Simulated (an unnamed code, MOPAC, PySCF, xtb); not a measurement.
Isomers of CH6GaN: 1 is [CH3][GaH][NH2], 2 is [GaH2][NH]C; one conformer of each (the lowest of an xTB search), B3LYP-D3(BJ)/def2-TZVP minima.
Isomer 1 (charge 0, multiplicity 1):
```xyz
9

C     -1.474    -0.287     0.136
Ga     0.226     0.716     0.162
N      1.775    -0.227    -0.082
H     -1.306    -1.351    -0.032
H     -2.127     0.091    -0.653
H     -2.003    -0.164     1.083
H      0.404     2.258     0.372
H      2.693     0.186    -0.087
H      1.813    -1.223    -0.228
```
Isomer 2 (charge 0, multiplicity 1):
```xyz
9

C     -1.276     0.158     0.142
N     -0.016    -0.564     0.138
Ga     1.667     0.116    -0.049
H     -1.938    -0.161    -0.671
H     -1.821     0.035     1.084
H     -1.088     1.225     0.011
H     -0.132    -1.559     0.257
H      2.841    -0.914    -0.013
H      1.762     1.665    -0.228
```

```csv
level,electronic energy of isomer 2 less that of isomer 1 (kJ/mol),"minus MP2/CBS(cc-pVTZ, cc-pVQZ) + ΔCCSD(T)/cc-pVTZ"
PM7,27.2,-46.9
GFN2-xTB,5.3,-68.7
PBE/def2-TZVPP,68.9,-5.2
BLYP/def2-TZVPP,67.9,-6.2
B3LYP/3-21G,90.1,16.1
PBE0/def2-TZVPP,71.0,-3.0
BHLYP/def2-TZVPP,70.0,-4.1
BHLYP-D4/def2-TZVPP,69.7,-4.3
M06-2X/6-31G*,58.9,-15.1
CAM-B3LYP-D3(BJ)/def2-TZVPP,68.6,-5.5
B2PLYP-D4/def2-TZVPP,71.4,-2.6
"MP2/CBS(cc-pVTZ, cc-pVQZ)",78.1,4.1
SCS-MP2/cc-pVQZ,72.2,-1.8
"MP2/CBS(cc-pVTZ, cc-pVQZ) + ΔCCSD(T)/cc-pVTZ",74.0,0.0
```

 The comparison column counts from a level with limits of its own.

The rows run from 5.3 (GFN2-xTB) to 90.1 kJ/mol (B3LYP/3-21G). The dispersion term adds -0.3 in BHLYP-D4. The 4 functionals in def2-TZVPP without D3 or D4 span 3.1, from BLYP to PBE0.

No zero-point or thermal terms.

Correlated levels freeze the cores. Filled d and f shells under p-block atoms count as core. CBS(a, b) extrapolates the correlation energy as X⁻³ and adds the Hartree–Fock energy of set b. Rows in 3-21G, 6-31G* carry no dispersion term and start afresh at each structure (6-31G* with six Cartesian d functions); the Pople sets are all-electron and without relativity. The state reached by PM7 isn't checked; PM7 holds dispersion and hydrogen-bond terms.

Programs: unnamed code; MOPAC for PM7 (differences of heats of formation); PySCF for 3-21G rows, 6-31G* rows, the dispersion terms; xtb for the GFN methods. Each number belongs to the level named beside it.
